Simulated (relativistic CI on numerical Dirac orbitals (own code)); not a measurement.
Computed by Dirac-Coulomb-Breit CI, orbitals from a KLI potential per configuration, a model potential for QED, unscaled Slater integrals (own radial code, finite nucleus).

The strongest absorption lines from the ground level of an ion, among the configurations computed and to levels below about 11900 eV (vacuum wavelength in nm, gf): 0.13718 (0.34), 0.15972 (0.068), 0.18167 (1.6), 0.18670 (0.17), 0.23068 (0.58), 0.43534 (0.95), 1.3396 (0.57), 3.0014 (0.016).

Task: Which ion is it?
A. Hs⁹⁰⁺
B. Mc⁹⁷⁺
C. Hs⁹²⁺
D. Md⁸³⁺

Result: A. Hs⁹⁰⁺ has 18 electrons and the ground level 3s2.3p6 1S_0; the strongest line goes to 3s2.3p5.4d 1P°_1. The pattern of lines fixes the number of electrons, and along that sequence the line energies rise steadily with the charge (about as its square where n changes within one kind of shell, about linearly where n is kept but much faster in heavy ions where fine structure, which grows about as Z⁴, sets the gap, and irregularly where shells cross), which fixes Z. Configurations outside the model, such as inner-shell arrays, can give stronger lines. At this charge energies of transitions that change n are usually good to better than 1 %, and those within a shell (Δn = 0) to a few per cent.

LS names give the leading component of a level, which can be under half, so a name can repeat, a term be missing and a line seem to break the LS rules.

The run behind this took 2.6 s of wall time on one thread of Arm Neoverse N1. The host was shared, so the time is rough.
